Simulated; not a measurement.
# 1,2-elimination

Start structure (C2H8GaN, closed shell), relaxed at PBE0-D4/def2-TZVP:

```
atom    x (Å)    y (Å)    z (Å)
 Ga1   0.5865   0.1796   0.6669
  C2   1.4502   1.8993   0.2838
  N3  -0.6513  -0.4408  -0.5150
  C4  -1.4060  -1.6679  -0.4379
  H5  -0.8681   0.1039  -1.3351
  H6   0.8391  -0.7520   1.9017
  H7   2.5326   1.7743   0.2022
  H8   1.2667   2.6087   1.0944
  H9   1.0829   2.3364  -0.6461
 H10  -1.2134  -2.3341  -1.2886
 H11  -2.4887  -1.4935  -0.3939
 H12  -1.1306  -2.2138   0.4677
```

The step: C₂H₈GaN ([CH3][NH][GaH][CH3]) → CH₄GaN ([CH3][N][GaH]) + CH₄; bonds formed: C2–H5; bonds broken: Ga1–C2, N3–H5. Computed with an electronic-structure code (basis: def2-TZVPP and def2-QZVPP); correlated methods freeze the cores. Filled d shells of the heavier atoms are correlated. The def2 sets are not built for correlating such inner shells, so the correlated values are less sure here. Extrapolation: Hartree–Fock as exp(−7.88 √X), correlation as X^−2.97. Energies below are by CCSD(T) at an estimated basis limit (MP2 extrapolated from triple and quadruple zeta, plus CCSD(T) − MP2 in triple zeta).

Q: What are the electronic barrier and the energy of the step, from the start structure to the end structure? (Judge from chemistry; the value comes from the calculation.)

A: By the calculation: Barrier 76.92 kcal/mol; step energy 50.47 kcal/mol (uphill); reverse barrier, their difference, 26.45 kcal/mol. Barrier and step energy count from the start structure, the reverse barrier from the end structure.

The saddle point: One imaginary mode of 1425i cm⁻¹.
```csv
pair,start (Å),saddle (Å),end (Å)
C2–H5,3.35,1.33,1.09
Ga1–C2,1.96,2.26,3.65
N3–H5,1.01,1.44,2.92
```

Zero-point energy (harmonic, PBE0-D4): ZPE is 60.61 kcal/mol at the start and 56.32 kcal/mol at the saddle, so the barrier goes from 76.92 to 72.64 kcal/mol.

No T1 diagnostic of these runs exceeds 0.022. The restricted Hartree–Fock reference is unstable towards an unrestricted one at one or more of these structures. The end structure is not quite a true minimum (one mode of 72i cm⁻¹).

Labels in which every atom is bracketed show which atoms are joined, not bond orders.

For scale, one of the runs: CCSD(T)/def2-TZVPP, 253 basis functions, launched by `dft run in.yaml --threads 8 --pin off --events-out ev --progress --plain --max-ram 19148MiB`. The run took 29 s on 8 CPU threads of an AMD EPYC 9R45 (shared host), with 5.7 GiB of host memory at its peak.
